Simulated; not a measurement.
Stepwise reaction of `C[Si](C)(C)N` with ammonia, as a gas-phase model of exchange steps in deposition or etching. ΔE in kJ/mol; ΔG adds harmonic PBE0-D4 terms to CCSD(T)/CBS, at 1 bar.

Computed with an electronic-structure code on PBE0-D4/def2-TZVP structures; ΔE is electronic, products minus reactants. CCSD(T)/CBS is the MP2 limit (def2-TZVPP, def2-QZVPP) plus CCSD(T) − MP2 in def2-TZVPP, frozen cores. This one scheme is used for every species. DFT in def2-TZVPP. B3LYP here is the variant with VWN-RPA as its local correlation; programs differ in this. One conformer a species, not always the lowest.

| step | reaction | PBE-D4 | B3LYP-D4 | ωB97M-V | CCSD(T)/CBS | ΔG(600 K) |
| --- | --- | --- | --- | --- | --- | --- |
| 1 | `C[Si](C)(C)N` + NH₃ → `C[Si](C)(N)N` + CH₄ | -62.0 | -70.1 | -67.8 | -67.5 | -56.7 |
| 2 | `C[Si](C)(N)N` + NH₃ → `C[Si](N)(N)N` + CH₄ | -65.7 | -73.2 | -71.3 | -70.4 | -64.7 |
| 3 | `C[Si](N)(N)N` + NH₃ → `N[Si](N)(N)N` + CH₄ | -59.3 | -67.7 | -65.2 | -64.6 | -55.5 |

Q: By hand: ΔE of the 3 steps together at CCSD(T)/CBS.

A: (-67.5) + (-70.4) + (-64.6) = -202.5 kJ/mol, or -67.5 kJ/mol a step.

In ΔE step 2 is the lowest and step 3 the highest. All are downhill at CCSD(T)/CBS. ΔG lies between -64.7 and -55.5 kJ/mol a step. PBE-D4 differs from CCSD(T)/CBS by 4.7 to 5.5 kJ/mol a step. Isolated molecules leave out the surface, adducts and barriers. Largest T1 diagnostic: 0.009.

Wall-clock times of runs on species here (4 to 16 atoms): PBE-D4/def2-TZVPP single point (6 runs), 0.3 to 2.9 s each; B97M-V/def2-TZVPP single point (6 runs), 1 to 10 s each; PBE0-D4/def2-TZVP relaxation (6 runs), 0.85 to 29 s each; CCSD(T)/def2-TZVPP single point (6 runs), 0.55 s to 4.4 min each. They ran on 2 to 8 threads of various AMD EPYC, Arm Neoverse and Intel Xeon processors (where recorded). Some hosts were shared, and the program was a development build.
